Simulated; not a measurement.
Input (CCSD(T)/aug-cc-pVQZ):

Input:
```yaml
crystal:
  periodic: [false, false, false]
  atoms:
    - {symbol: H, position_ang: [-0.00000000, -0.00000000, -1.39203139]}
    - {symbol: O, position_ang: [-0.00000000, -0.00000000, -0.39505569]}
    - {symbol: C, position_ang: [0.00000000, 0.00000000, 0.75874615]}
basis:
  gaussian:
    orbitals: aug-cc-pVQZ
total_charge: 1
magnetization: {spin_polarized: true, initial_magnetization: 2}
correlation: {method: ccsd_t, electrons: outside_noble_gas}
```

Output:

```
Functional definition: HF
integrals: 1.49 GiB planned
1253 factors; integrals over basis functions are off by at most 1.3e-3 eV
mean field: 0.65 GiB planned
mean field evaluation 1: about -3064.2642 eV, gradient 4.2e1 eV
mean field evaluation 2: about -3064.2653 eV, gradient 4.2e1 eV
mean field evaluation 4: about -3069.7789 eV, gradient 3.5e0 eV
mean field evaluation 8: about -3069.9339 eV, gradient 2.2e-1 eV
mean field evaluation 16: about -3064.2638 eV, gradient 4.2e1 eV
mean field evaluation 32: about -3065.8035 eV, gradient 4.3e0 eV
mean field evaluation 64: about -3069.9362 eV, gradient 5.1e-3 eV
mean field evaluation 96: about -3065.9933 eV, gradient 1.6e-1 eV
mean field evaluation 128: about -3065.3619 eV, gradient 1.9e0 eV
mean field -3069.93620119 eV, -112.8180745164 hartree, gradient 2.3e-6 eV, S^2 2.033630; 4 other end points of the search recorded, 0 dependent functions left out
determinant -3069.93620119 eV, -112.8180745164 hartree, with singles and doubles -3079.13105563 eV, -113.1559791843 hartree
determinant -3065.99368601 eV, -112.6731897558 hartree, with singles and doubles -3074.81734633 eV, -112.9974532917 hartree
2 core orbitals not correlated
reference -3069.93620119 eV, -112.8180745164 hartree; 6, 4 occupied and 198, 200 virtual orbitals, 1253 factors
second order -8.89822539 eV of doubles, -0.00000000 eV of singles
coupled cluster: 1.86 GiB planned
cycle   1  -9.05559869 eV  change    -1.0e0 eV  update   2.1e-2
cycle   2  -9.09724601 eV  change   -4.2e-2 eV  update   6.2e-3
cycle   3  -9.09744036 eV  change   -1.9e-4 eV  update   3.6e-3
cycle   4  -9.10012628 eV  change   -2.7e-3 eV  update   1.5e-3
cycle   5  -9.10184803 eV  change   -1.7e-3 eV  update   6.9e-4
cycle   6  -9.10211949 eV  change   -2.7e-4 eV  update   2.7e-4
cycle   7  -9.10215901 eV  change   -4.0e-5 eV  update   1.0e-4
cycle   8  -9.10219122 eV  change   -3.2e-5 eV  update   4.6e-5
cycle   9  -9.10217564 eV  change    1.6e-5 eV  update   2.1e-5
cycle  10  -9.10218673 eV  change   -1.1e-5 eV  update   8.9e-6
cycle  11  -9.10219507 eV  change   -8.3e-6 eV  update   3.0e-6
perturbative correction -0.36824592 eV, -0.0135327880 hartree
Total energy: -3079.40664218 eV, -113.1661068034 hartree
```

This state (charge 1, triplet) is run at the relaxed geometry of the species with charge 1 and multiplicity 1, and is a spin state other than that species' own.
